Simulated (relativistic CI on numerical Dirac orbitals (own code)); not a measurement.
Slater and spin-orbit integrals, Pa9+

Computed by Dirac-Coulomb-Breit CI, separate exchange-only KLI orbitals for each configuration, model QED, unscaled Slater integrals (own radial code, finite nucleus).

Slater integrals F^k, G^k are unscaled and averaged over j, outside the closed core [Xe] 4f14 5d10; ζ comes from projecting the Hamiltonian with its Breit term on Σ l·s of the shell.

- 6s²6p²: F^2(6p,6p) = 68062, ζ(6p) = 64578 cm⁻¹; <r>(6p) = 1.59, <r^2>(6p) = 2.807 (bohr units).
- 6s²6p5f: ζ(6p) = 63274, F^2(6p,5f) = 64328, G^2(6p,5f) = 41430, G^4(6p,5f) = 31674, ζ(5f) = 1778.8 cm⁻¹; <r>(6p) = 1.599, <r^2>(6p) = 2.841, <r>(5f) = 1.214, <r^2>(5f) = 1.697 (bohr units).
- 6s6p³: F^2(6p,6p) = 68150, G^1(6s,6p) = 84575, ζ(6p) = 63899 cm⁻¹; <r>(6s) = 1.392, <r^2>(6s) = 2.148, <r>(6p) = 1.587, <r^2>(6p) = 2.798 (bohr units).

Averages of the first 10 configurations, taken without configuration mixing, which lowers the lowest level and can move excited configurations by several eV; other configurations of the list can lie among them:

| Configuration | Parity | States | Average energy above the lowest level (eV) |
| --- | --- | --- | --- |
| 6s²6p² | even | 15 | 16.4 |
| 6s²6p5f | even | 84 | 30.3 |
| 6s6p³ | odd | 40 | 44.9 |
| 6s²6p6d | odd | 60 | 51.0 |
| 6p⁴ | even | 15 | 76.5 |
| 6s²5f6d | odd | 140 | 64.5 |
| 6s6p²6d | even | 300 | 78.5 |
| 6s²6p6f | even | 84 | 81.8 |
| 6s6p5f² | odd | 1092 | 70.6 |
| 6s6p²5f | odd | 420 | 57.3 |

Time and hardware: the calculation behind this took 5.2 s of wall time on one thread of AMD EPYC 7R43 (Zen 3). The host was shared, so the time is rough.
